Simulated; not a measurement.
Program: an electronic-structure code.

The input (input.yaml):

```yaml
crystal:
  periodic: [false, false, false]
  atoms:
    - { symbol: "N", position_ang: [-1.4248, -0.8691, -0.4885] }
    - { symbol: C, position_ang: [-0.4772, -0.8861, 0.5673] }
    - { symbol: F, position_ang: [-1.1882, -0.8684, 1.7296] }
    - { symbol: Si, position_ang: [0.8192, 0.5607, 0.5089] }
    - { symbol: "N", position_ang: [1.2647, 0.8933, -1.1083] }
    - { symbol: Cl, position_ang: [-0.0781, 2.3086, 1.2072] }
    - { symbol: H, position_ang: [-2.16, -1.5159, -0.2801] }
    - { symbol: H, position_ang: [-1.0001, -1.0952, -1.3826] }
    - { symbol: H, position_ang: [0.0659, -1.8191, 0.5551] }
    - { symbol: H, position_ang: [1.9764, 0.2996, 1.3244] }
    - { symbol: H, position_ang: [1.8321, 1.7361, -1.0175] }
    - { symbol: H, position_ang: [0.4472, 1.2003, -1.5816] }
basis:
  gaussian: { orbitals: def2-SVP }
hamiltonian:
  xc: pbe
  dispersion: d4
neb:
  order_check: false
  images: 9
  f_tol: 0.05
  max_iterations: 8
  final_atoms:
    - { symbol: "N", position_ang: [-1.4248, -0.8691, -0.4885] }
    - { symbol: C, position_ang: [-0.4772, -0.8861, 0.5673] }
    - { symbol: F, position_ang: [0.75456, -0.91314, -0.01478] }
    - { symbol: Si, position_ang: [-0.6982, -2.35219, 1.82389] }
    - { symbol: "N", position_ang: [-2.35912, -2.66299, 2.08689] }
    - { symbol: Cl, position_ang: [0.06472, -4.09768, 0.97587] }
    - { symbol: H, position_ang: [-2.16, -1.5159, -0.2801] }
    - { symbol: H, position_ang: [-1.0001, -1.0952, -1.3826] }
    - { symbol: H, position_ang: [-0.53296, 0.03816, 1.12249] }
    - { symbol: H, position_ang: [-0.00816, -2.12423, 3.06655] }
    - { symbol: H, position_ang: [-2.34354, -3.51625, 2.64564] }
    - { symbol: H, position_ang: [-2.74637, -2.94837, 1.21788] }
  initial_path:
    images:
      - { positions_ang: [[-1.4248, -0.8691, -0.4885], [-0.4772, -0.8861, 0.5673], [-1.1882, -0.8684, 1.7296], [0.8192, 0.5607, 0.5089], [1.2647, 0.8933, -1.1083], [-0.0781, 2.3086, 1.2072], [-2.16, -1.5159, -0.2801], [-1.0001, -1.0952, -1.3826], [0.0659, -1.8191, 0.5551], [1.9764, 0.2996, 1.3244], [1.8321, 1.7361, -1.0175], [0.4472, 1.2003, -1.5816]] }
      - { positions_ang: [[-1.38863868, -0.8989347, -0.51946055], [-0.45311227, -0.90545715, 0.5464951], [-1.17629071, -0.90480863, 1.70051223], [0.81875956, 0.56168332, 0.50809199], [1.27583595, 0.9088982, -1.10230292], [-0.11408881, 2.29043501, 1.20275781], [-2.12924961, -1.29111403, -0.3186748], [-1.11839484, -1.26729002, -1.27019125], [0.10499833, -1.82888644, 0.53682674], [1.97031376, 0.31577807, 1.33524732], [1.82777992, 1.75990307, -1.00199492], [0.4591874, 1.2045933, -1.58340675]] }
      - { positions_ang: [[-1.35247736, -0.92876939, -0.55042109], [-0.42902454, -0.92481429, 0.5256902], [-1.16438142, -0.94121726, 1.67142445], [0.81831912, 0.56266664, 0.50728398], [1.2869719, 0.92449639, -1.09630583], [-0.15007763, 2.27227001, 1.19831563], [-2.09849921, -1.06632806, -0.3572496], [-1.23668968, -1.43938003, -1.1577825], [0.14409666, -1.83867288, 0.51855349], [1.96422752, 0.33195613, 1.34609464], [1.82345985, 1.78370614, -0.98648985], [0.4711748, 1.20888659, -1.58521351]] }
      - { positions_ang: [[-1.31631605, -0.95860409, -0.58138164], [-0.40493681, -0.94417144, 0.50488529], [-1.15247213, -0.97762588, 1.64233668], [0.81787867, 0.56364996, 0.50647597], [1.29810785, 0.94009459, -1.09030875], [-0.18606644, 2.25410502, 1.19387344], [-2.06774882, -0.84154209, -0.3958244], [-1.35498452, -1.61147005, -1.04537376], [0.183195, -1.84845932, 0.50028023], [1.95814128, 0.3481342, 1.35694196], [1.81913977, 1.80750921, -0.97098477], [0.4831622, 1.21317989, -1.58702026]] }
      - { positions_ang: [[-1.28015473, -0.98843879, -0.61234219], [-0.38084908, -0.96352859, 0.48408039], [-1.14056284, -1.01403451, 1.6132489], [0.81743823, 0.56463328, 0.50566796], [1.30924379, 0.95569279, -1.08431166], [-0.22205526, 2.23594003, 1.18943125], [-2.03699842, -0.61675612, -0.4343992], [-1.47327936, -1.78356007, -0.93296501], [0.22229333, -1.85824577, 0.48200697], [1.95205504, 0.36431226, 1.36778928], [1.81481969, 1.83131229, -0.95547969], [0.4951496, 1.21747319, -1.58882701]] }
      - { positions_ang: [[-1.24399341, -1.01827348, -0.64330274], [-0.35676135, -0.98288573, 0.46327549], [-1.12865355, -1.05044314, 1.58416113], [0.81699779, 0.56561661, 0.50485996], [1.32037974, 0.97129099, -1.07831458], [-0.25804407, 2.21777503, 1.18498907], [-2.00624803, -0.39197015, -0.472974], [-1.5915742, -1.95565009, -0.82055626], [0.26139166, -1.86803221, 0.46373372], [1.9459688, 0.38049033, 1.3786366], [1.81049961, 1.85511536, -0.93997462], [0.507137, 1.22176649, -1.59063376]] }
      - { positions_ang: [[-1.28015473, -0.98843879, -0.61234219], [-0.38084908, -0.96352859, 0.48408039], [-0.75201084, -1.02298251, 1.2643729], [0.51395823, -0.01794472, 0.76866596], [0.58447979, 0.24443479, -0.44527366], [-0.19349126, 0.95468403, 1.14316525], [-2.03699842, -0.61675612, -0.4343992], [-1.47327936, -1.78356007, -0.93296501], [0.10252133, -1.48679377, 0.59548497], [1.55514304, -0.12045374, 1.71621928], [0.97969169, 0.78084229, -0.22285169], [-0.1435644, 0.38773919, -1.02893101]] }
      - { positions_ang: [[-1.31631605, -0.95860409, -0.58138164], [-0.40493681, -0.94417144, 0.50488529], [-0.37536813, -0.99552188, 0.94458468], [0.21091867, -0.60150604, 1.03247197], [-0.15142015, -0.48242141, 0.18776725], [-0.12893844, -0.30840698, 1.10134144], [-2.06774882, -0.84154209, -0.3958244], [-1.35498452, -1.61147005, -1.04537376], [-0.056349, -1.10555532, 0.72723623], [1.16431728, -0.6213978, 2.05380196], [0.14888377, -0.29343079, 0.49427123], [-0.7942658, -0.44628811, -0.46722826]] }
      - { positions_ang: [[-1.35247736, -0.92876939, -0.55042109], [-0.42902454, -0.92481429, 0.5256902], [0.00127458, -0.96806126, 0.62479645], [-0.09212088, -1.18506736, 1.29627798], [-0.8873201, -1.20927761, 0.82080817], [-0.06438563, -1.57149799, 1.05951763], [-2.09849921, -1.06632806, -0.3572496], [-1.23668968, -1.43938003, -1.1577825], [-0.21521934, -0.72431688, 0.85898749], [0.77349152, -1.12234187, 2.39138464], [-0.68192415, -1.36770386, 1.21139415], [-1.4449672, -1.28031541, 0.09447449]] }
      - { positions_ang: [[-1.38863868, -0.8989347, -0.51946055], [-0.45311227, -0.90545715, 0.5464951], [0.37791729, -0.94060063, 0.30500823], [-0.39516044, -1.76862868, 1.56008399], [-1.62322005, -1.9361338, 1.45384908], [0.00016719, -2.83458899, 1.01769381], [-2.12924961, -1.29111403, -0.3186748], [-1.11839484, -1.26729002, -1.27019125], [-0.37408967, -0.34307844, 0.99073874], [0.38266576, -1.62328593, 2.72896732], [-1.51273208, -2.44197693, 1.92851708], [-2.0956686, -2.1143427, 0.65617725]] }
      - { positions_ang: [[-1.4248, -0.8691, -0.4885], [-0.4772, -0.8861, 0.5673], [0.75456, -0.91314, -0.01478], [-0.6982, -2.35219, 1.82389], [-2.35912, -2.66299, 2.08689], [0.06472, -4.09768, 0.97587], [-2.16, -1.5159, -0.2801], [-1.0001, -1.0952, -1.3826], [-0.53296, 0.03816, 1.12249], [-0.00816, -2.12423, 3.06655], [-2.34354, -3.51625, 2.64564], [-2.74637, -2.94837, 1.21788]] }
  spring: -5.0
```

Command:

```bash
$ dft run input.yaml --threads 2 --pin off --max-ram 3072MiB --backend cpu --events-out ev --progress --plain --runs-dir out
```

Question: What happens when this is run?

Answer: The input was rejected before any iteration.

```
Error: invalid value for `neb.spring`: must be finite and > 0; got -5 eV/Å²
```

The PBE-D4/def2-SVP path search behind this (12 atoms in its input) lasted 0.03 s of wall time on 2 threads of Arm Neoverse V1. The host was shared, and the program was a development build.
